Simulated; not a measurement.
The numbers below are computed, except where a source is named.
All-electron atom: Li+ in [He]. Level of theory: non-relativistic Kohn-Sham, PBEsol, spin-unpolarised, spherical densities, point nucleus (a radial shooting solver on a logarithmic mesh with Libxc functionals).

Radial electron density D(r) = 4 pi r^2 rho(r):

```
   r/bohr * D(r) (the largest magnitude, 2.77, reaches the edge; | marks zero)
  0.01819 |*
  0.02117 |*
  0.02484 | *
  0.02892 | *
  0.03394 |  *
  0.03983 |   *
  0.04637 |     *
  0.05441 |      *
  0.06335 |        *
  0.07434 |           *
  0.08654 |              *
   0.1016 |                  *
   0.1182 |                       *
   0.1387 |                            *
   0.1628 |                                 *
   0.1895 |                                       *
   0.2224 |                                            *
    0.259 |                                                 *
   0.3039 |                                                     *
   0.3538 |                                                      *
   0.4151 |                                                     *
   0.4833 |                                                  *
   0.5672 |                                            *
   0.6656 |                                    *
   0.7748 |                           *
   0.9093 |                   *
    1.059 |            *
    1.242 |      *
    1.446 |   *
    1.697 | *
    1.976 |*
    2.318 *
```

D(r) has 1 maximum, at r = 0.362 bohr.

Timing: the calculation behind this needed 0.03 s (wall time) on one thread of Arm Neoverse N1. The host was shared with other jobs, which can slow a run.
